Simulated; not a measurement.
Reactions of C$_{2}$H$_{6}$BClO, SMILES `OBCCCl`.

Computed with an electronic-structure code on PBE0-D4/def2-TZVP structures; ΔE is electronic, products minus reactants. CCSD(T)/CBS adds triple-zeta CCSD(T) − MP2 to the extrapolated MP2 energy (def2 sets, frozen cores). This one scheme is used for every species. Double bonds are as drawn, so ΔE can hold a change between cis and trans. Triplets are unrestricted, without spin–orbit coupling. Elements past krypton have def2 core potentials. For Te outer-core shells are correlated without core-valence functions, which leaves a few kJ/mol of doubt a bond. One conformer a species, not always the lowest. Close contacts that the SMILES don't draw, and that count in the energies: N···B 1.76 Å in `B/C=[N]\[AlH][SiH3]`; N···B 1.92 Å in `B/C=N\BO`.

**Question.** Order these by ΔE at CCSD(T)/CBS, lowest first. (Estimate.)
A. `OBCCCl` + H₂ → `BCCCl` + H₂O
B. `OBCCCl` + `[SiH3]S` → `OBS[SiH3]` + `CCCl`
C. `OBCCCl` + `B[SiH2]B` → `B[SiH2]BO` + `BCCCl`
D. `OBCCCl` + BH₃ → `BBCCCl` + H₂O
E. `OBCCCl` + `[SiH3][TeH]` → `ClC[SiH2][TeH]` + `CBO`
F. `OBCCCl` + `OCO` → `OBOCO` + `CCCl`
G. `OBCCCl` → `[CH2]` (triplet) + `OBCCl`
H. `OBCCCl` + `B/C=[N]\[AlH][SiH3]` → `B/C=N\BO` + `[SiH3][AlH][CH2]CCl`

**Answer.** F (-124.2 kJ/mol), B (-65.3 kJ/mol), E (-36.4 kJ/mol), C (+7.4 kJ/mol), H (+57.8 kJ/mol), A (+126.1 kJ/mol), D (+145.3 kJ/mol), G (+430.7 kJ/mol).

Largest T1 diagnostic: 0.016, for `B/C=[N]\[AlH][SiH3]`.

Wall times of runs on species here (2 to 13 atoms): PBE0-D4/def2-TZVP relaxation (21 runs), 0.15 to 48 s each on 2 to 4 threads; PBE0-D4/def2-TZVP vibrational analysis (14 runs), 0.15 s to 2.8 min each on 2 threads. They ran on various AMD EPYC, Arm Neoverse and Intel Xeon processors (where recorded). Some hosts were shared, and the program was a development build.
